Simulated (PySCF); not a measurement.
Compound: ZnCl2(OMe2)2, C4H12Cl2O2Zn (singlet state).
Bonds: Zn1–Cl2, Zn1–Cl3, Zn1–O4, Zn1–O13, O4–C5, O4–C6, O13–C14, O13–C15. Hydrogens: H7, H8, H9 on C5; H10, H11, H12 on C6; H16, H17, H18 on C14; H19, H20, H21 on C15.

Computed with PBE0-D3(BJ)/def2-SVP geometry optimisation, gas phase (PySCF).

(1) How far are the bound atoms from Zn1?

(2) List the angles at Zn1.

(3) Describe the arrangement about Zn1 in numbers.

(4) What are the other bond lengths?

(5) Give some angles away from the centre.

## Answers

(1) 4 atoms: O4 2.100 Å, O13 2.102 Å, Cl3 2.187 Å, Cl2 2.188 Å. The nearest atom not counted as bound is H7, at 2.94 Å (others tie with it).

(2) 
```tsv
angle	degrees	distance of the outer atoms (Å)
Cl2–Zn1–Cl3	141.5	4.13
Cl2–Zn1–O13	103.0	3.36
Cl3–Zn1–O4	102.5	3.34
Cl2–Zn1–O4	102.5	3.34
Cl3–Zn1–O13	102.1	3.34
O4–Zn1–O13	98.0	3.17
```

(3) Angles from 98.0° to 141.5°; τ4 = (360° − α − β)/141° = 0.82 with α and β the two widest (0 for a square, 1 for a tetrahedron).

(4) O4–C5 and 3 like bonds 1.411 Å. (A selection.)

(5) Zn1–O4–C5 122.1°, C5–O4–C6 115.2°.

Charge 0, singlet. Stationary, but not proved a minimum.

Hardware: Intel Xeon Platinum 8259CL at 2.50 GHz, 2 threads, no GPU, shared host with 32 logical CPUs at a one-minute load of 27. Cost: 24 min wall, 53 min CPU, 1.2 GiB resident at most. That covers the optimisation of the geometry.
